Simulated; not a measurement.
Species: C3H6Si, SMILES `CC1=C[SiH2]1` (charge 0, multiplicity 1).

Question: Give a relaxed geometry from the program with PBE-D3(BJ)/def2-TZVP.

Answer: the end point of this relaxation (outside a Z-matrix the atoms follow the SMILES, hydrogens last).
Cartesian coordinates (Å) in one orientation:
```xyz
10

C      1.582    -0.146     0.016
C      0.101    -0.082    -0.041
C     -0.918    -0.806    -0.524
Si    -1.521     0.697     0.306
H      1.927    -0.138     1.061
H      2.023     0.741    -0.463
H      1.976    -1.047    -0.479
H     -1.024    -1.744    -1.072
H     -2.141     0.647     1.664
H     -2.006     1.878    -0.469
```
